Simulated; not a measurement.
Harmonic frequencies (cm⁻¹) at PBE0-D4/def2-TZVP from the program: 94, 254, 283, 304, 326, 383, 483, 496, 557, 583, 679, 708, 753, 846, 871, 957, 1024, 1209, 1734, 1940, 1947, 2233, 2245, 3562.

Each molecule was computed in one conformer, which needn't be the lowest.

**Question.** Which molecule is it?
A. `N=COCF`
B. `N=[C]1O[SiH2][SnH2]1`
C. `CC(=S)[SiH](F)Cl`
D. `BO[CH2][AlH2]`

**Answer.** B.

Wall times of runs on species here: PBE0-D4/def2-TZVP vibrational analysis (4 runs), 2.2 to 8 min each. They ran on 2 to 4 threads of various Arm Neoverse and Intel Xeon processors (where recorded). Some shared hosts; development build.
